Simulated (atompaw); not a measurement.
Pseudopotential generation for Nd: PAW (atompaw), LDA (PW92), non-relativistic.

- Element: Nd
- Generator: atompaw 4.2.0.5
- Type: PAW
- Functional: LDA (PW92)
- Relativity: non-relativistic
- Frozen core: [Kr] 4d10
- Valence charge: 14
- Reference configuration: 4f4 5s2 5p6 5d0 6s0 6p0 (charge +2)
- Partial waves: 5s (bound): rc 1.70 bohr; 6s (bound, empty): rc 3.00 bohr; 5p (bound): rc 1.85 bohr; 6p (bound, empty): rc 3.00 bohr; 5d (bound, empty): rc 3.00 bohr; 5d channel at -0.5 Ry: rc 3.00 bohr; 4f (bound): rc 1.75 bohr; 4f channel at -0.05 Ry: rc 1.75 bohr
- Local potential: bessel scheme, radius 2.85 bohr
- Core correction: smooth core density matched at 2.40 bohr
- Augmentation charge: sinc compensation charge, radius 2.50 bohr; PAW radius 3.00 bohr; waves and projectors: custom rrkj gramschmidtortho

All-electron outer shells of the reference configuration (LDA (PW92), non-relativistic, ld1.x):

```
shell  level (eV)  outermost node (bohr)  outermost maximum (bohr)
   4p     -229.51                   0.32                      0.60
   4d     -131.81                   0.29                      0.62
   5s      -49.02                   0.76                      1.39
   5p      -34.33                   0.79                      1.52
   4f      -17.56                      –                      0.65
   5d      -14.08                   0.88                      2.08
   6s      -12.62                   1.84                      3.42
   6p       -9.30                   2.09                      4.03
```

Calculated quality:

- Cutoffs needed: 45 Ry and 70 Ry (the cutoffs (Ry, on a coarse ladder) from which the occupation-weighted sum of valence levels, in a spherical-Bessel basis at the reference potential, stays within 10 and 1 mRy of its value at 400 Ry)
- Ghost test: no extra level below or beside the all-electron valence levels (s, p, d, f tested) (spherical-Bessel basis up to 400 Ry, 20 bohr box)
- Lowest eigenvalue of the overlap operator: 0.04 (p channel)
- Overlap eigenvalues printed by atompaw (projector basis): 0.0474, 0.0557, 0.398, 1.81, 3.1, 3.12, 12.7, 18
- Share of each valence orbital outside the PAW sphere: 5s 1 %, 6s 75 %, 5p 4 %, 6p 87 %, 5d 27 %, 4f 1 %

Generation and tests took about 2.9 s on one core of a shared server CPU.
